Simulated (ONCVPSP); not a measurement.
# Before and after: ONCV potential for einsteinium (Es)

- Element: Es
- Generator: ONCVPSP 4.0.1
- Type: optimised norm-conserving Vanderbilt (ONCV)
- Functional: PBE
- Relativity: scalar-relativistic
- Frozen core: [Xe] 4f14 5d10
- Valence charge: 21
- Reference configuration: 5f11 6s2 6p6 7s2
- Partial waves: 6s+7s: rc 2.50 bohr, ncon 3, nbas 8, qcut 4.7 1/bohr, 2 projectors; 6p: rc 2.55 bohr, ncon 4, nbas 7, qcut 4.9 1/bohr, 2 projectors, debl 4 Ha; d scattering state at 0.03 Ha: rc 2.35 bohr, ncon 5, nbas 9, qcut 3.5 1/bohr, 2 projectors, debl 3.2 Ha; 5f: rc 1.45 bohr, ncon 4, nbas 9, qcut 12.8 1/bohr, 2 projectors, debl 0.9 Ha
- Local potential: polynomial inside 1.35 bohr (lpopt 4, dvloc0 3 Ha)
- Core correction: Teter function, fcfact 5, rcfact 1.65

In the d channel the program set the typed energies aside and used 0.050, 3.250 Ha.

Change: f: rc 1.2; local potential polynomial inside 1.20 bohr (lpopt 4, dvloc0 3 Ha).

Cutoffs: the cutoffs (Ha) at which the residual kinetic energy of the hardest occupied pseudo-wave falls to 1 and 0.1 mHa per electron; they do not see the model core or the augmentation charge, which bear on the density cutoff. Errors are all-electron minus pseudo energies relative to the spin-unpolarised reference configuration.

Question: What does the change do?

Answer: The potential gets harder (60 Ha and 68 Ha → 68 Ha and 76 Ha); the lowest positive-energy flag moves from none to s at 41.4 eV; of the 4 tests that both files solve, the error grows in 0 and shrinks in 1 by more than 15 % and 0.3 meV (median size 11.8 → 11.9 meV); neither file shows a bound ghost. A smaller radius makes the pseudo-wave follow the all-electron one further in, where it bends more sharply, so more plane waves are needed.

```tsv
quantity	base	changed
cutoff, loose	60 Ha	68 Ha
cutoff, tight	68 Ha	76 Ha
loose cutoff by channel	s 4.6 Ha, p 6.5 Ha, f 60 Ha	s 4.6 Ha, p 6.5 Ha, f 68 Ha
bound ghosts	none	none
GHOST(+) flags under 300 eV	none	s at 41.4 eV
error for 5f11 6s2 6p6 7s1, meV [ΔE 6.66 eV]	-5.4	-5.4
error for 5f11 6s2 6p6 7s0, meV [ΔE 19.14 eV]	-18	-19
error for 5f10 6s2 6p6 7s0, meV [ΔE 45.49 eV]	+31	+24
error for 5f11 6s2 6p6 7s1.5, meV [ΔE 2.65 eV]	-2.0	-2.0
s: phases at 2.53 bohr within 0.05 rad from the reference energy up to (Ha; the scan ends near 5)	2.2	1.4
p: phases at 2.59 bohr within 0.05 rad from the reference energy up to (Ha; the scan ends near 5)	4.8	4.6
d: phases at 2.38 bohr within 0.05 rad from the reference energy up to (Ha; the scan ends near 5)	to the end of the scan	to the end of the scan
rms error of d²Exc/dni dnj with the model core, mHa	3.32	3.27
```

Run times: of two timed runs behind this, the shorter needed 8.2 s of wall time and the longer 8.4 s, on one thread (processor not recorded).
